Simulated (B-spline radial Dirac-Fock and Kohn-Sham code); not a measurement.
## Elastic scattering of 627 eV electrons by neutral tennessine

Level of theory: relativistic (Dirac) partial waves in the static field of the Dirac-Fock atom with Furness-McCarthy exchange, without polarisation or absorption potentials; an atomic code on a B-spline grid.

```tsv
θ (°)	dσ/dΩ (Å²/sr)	Sherman function
0	60.9	0.000
0.5	60.6	0.000
1	59.5	0.000
2	55.3	0.000
4	42.0	-0.001
8	16.8	-0.004
12	5.44	-0.014
16	1.75	-0.037
24	0.547	0.023
32	0.575	0.117
45	0.102	0.227
60	0.148	-0.137
75	0.161	0.069
90	0.0122	-0.880
105	0.112	-0.277
120	0.00787	-0.730
135	0.0700	0.195
150	0.0210	0.259
165	0.118	-0.059
180	0.375	0.000
```

Q: What integrated cross sections go with this distribution?

A: The total elastic cross section is 4.73 Å², the first transport cross section 0.994 Å² and the second, weighted with (3/2) sin²θ, 1.34 Å². The mean deflection is ⟨1 − cos θ⟩ = 0.210, and 7.9 % of the collisions scatter beyond 90°.

On this grid of angles the cross section has minima near 24°, 45°, 90°, 120°, 150°, from interference among the few low partial waves with large phase shifts.

Values without a named source are computed, but for edge energies of neutral atoms, which are taken from tables.
